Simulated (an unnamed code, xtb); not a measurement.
CHF2Si−: which of two isomers lies lower

Structure X: `F/C=[Si-]\F`, a singlet. Structure Y: `F/C=[Si-]/F`, a singlet. Both are isolated ions in the gas phase, relaxed with B3LYP-D3(BJ)/def2-SVPD.

Runs give these differences E(Y) − E(X): GFN2-xTB −3.56 kcal/mol; HF/STO-3G +0.73 kcal/mol (at GFN2-xTB geometries); r2SCAN-D4/def2-SVPD +1.26 kcal/mol (at GFN2-xTB geometries).

Estimate which is lower in electronic energy at CCSD(T)/def2-SVPD + ΔMP2/def2-TZVPPD, and by roughly how much.

Not settled: CCSD(T)/def2-SVPD + ΔMP2/def2-TZVPPD gives E(Y) − E(X) = +1.33 kcal/mol, but this leans on the basis-set step: CCSD(T) alone gives +0.74 kcal/mol.

How the difference moves with the method:

| level | geometry | E(Y) − E(X) (kcal/mol) | departure from the last row (kcal/mol) | job, with rough time for the two |
| --- | --- | --- | --- | --- |
| GFN2-xTB | GFN2-xTB | −3.56 | −4.89 | optimisation |
| HF/STO-3G | GFN2-xTB | +0.73 | −0.60 | single point, 0.24 s |
| r2SCAN-D4/def2-SVPD | GFN2-xTB | +1.26 | −0.07 | single point, 4.5 s |
| B3LYP-D3(BJ)/def2-SVPD | B3LYP-D3(BJ)/def2-SVPD | +0.84 | −0.50 | optimisation, 28 s |
| HF/def2-SVPD | B3LYP-D3(BJ)/def2-SVPD | +0.89 | −0.44 | part of the CCSD(T) run |
| MP2/def2-SVPD | B3LYP-D3(BJ)/def2-SVPD | +1.04 | −0.29 | part of the CCSD(T) run |
| CCSD(T)/def2-SVPD | B3LYP-D3(BJ)/def2-SVPD | +0.74 | −0.59 | single point |
| CCSD(T)/def2-SVPD + ΔMP2/def2-TZVPPD | B3LYP-D3(BJ)/def2-SVPD | +1.33 |  | single point, 30 s |

As drawn, both hold the same kinds of bond in the same numbers.

GFN2-xTB puts the two in the other order. The largest departure from CCSD(T)/def2-SVPD + ΔMP2/def2-TZVPPD is that of GFN2-xTB, 4.89 kcal/mol. The last row adds to CCSD(T) the change of the MP2 difference between the two basis sets, here +0.59 kcal/mol.

With harmonic frequencies from B3LYP-D3(BJ)/def2-SVPD (ideal gas, rigid rotor, one conformer each, 298.15 K, 1 atm): on the last row, ΔE + ΔZPE = +1.20, ΔH = +1.24, ΔG = +1.27 kcal/mol.

The correlated steps freeze 8 core orbitals. Codes used: unnamed code, xtb 6.7.1; the last row on 1 thread of Arm Neoverse V1 on a shared host.
